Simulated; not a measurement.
The numbers below are computed, except where a source is named.
Fe2+, 24 electrons, occupied as [Ne] 3s2 3p5.5 3d6 4f0.5 (fractional occupations, a model configuration).

Code: a radial shooting solver on a logarithmic mesh with Libxc functionals. Model: scalar-relativistic Kohn-Sham, LDA (Slater exchange, Perdew-Wang correlation), spin-polarised, spherical densities, finite nucleus; open shells are filled with parallel spins first; Fermi nuclear charge, rms radius 3.7377 fm.

Energy parts (Ry):
| part | energy |
|---|---|
| total | -2536.04701 |
| kinetic | 2565.30982 |
| electron-nucleus | -6025.50656 |
| Hartree | 1029.58979 |
| exchange-correlation | -105.44006 |

Orbitals (lengths in bohr, moments of r in powers of bohr; <r^-3> diverges for s and p1/2; r(max) is where P^2 peaks):
| orbital | occ. | eigenvalue (Ry) | r(max) | <r> | <r^-3> |
|---|---|---|---|---|---|
| 1s up | 1 | -515.2928 | 0.03833 | 0.05855 | - |
| 1s down | 1 | -515.2723 | 0.03833 | 0.05855 | - |
| 2s up | 1 | -62.09080 | 0.2229 | 0.2677 | - |
| 2s down | 1 | -61.91398 | 0.2227 | 0.2672 | - |
| 2p up | 3 | -53.27802 | 0.1798 | 0.2359 | 479.8 |
| 2p down | 3 | -53.13288 | 0.1796 | 0.2354 | 481.3 |
| 3s up | 1 | -8.90712 | 0.7000 | 0.8075 | - |
| 3s down | 1 | -8.52633 | 0.7012 | 0.8119 | - |
| 3p up | 3 | -6.42692 | 0.7105 | 0.8489 | 61.44 |
| 3p down | 2.5 | -6.05689 | 0.7127 | 0.8566 | 60.22 |
| 3d up | 5 | -2.51722 | 0.6952 | 1.010 | 5.555 |
| 3d down | 1 | -2.18189 | 0.7056 | 1.057 | 5.251 |
| 4f up | 0.5 | -0.41033 | 5.879 | 6.472 | 0.008671 |
| 4f down | 0 | -0.37971 | 6.076 | 6.745 | 0.007669 |

The highest occupied level is 4f up at -5.583 eV. The spin density at the nucleus is -1.112 e/bohr^3 (1s -0.337, 2s -2.101, 3s 1.327). The electron density at the nucleus is 1.512e+04 e/bohr^3 (large components only).

The run behind this took 0.11 s on one thread (processor not recorded).
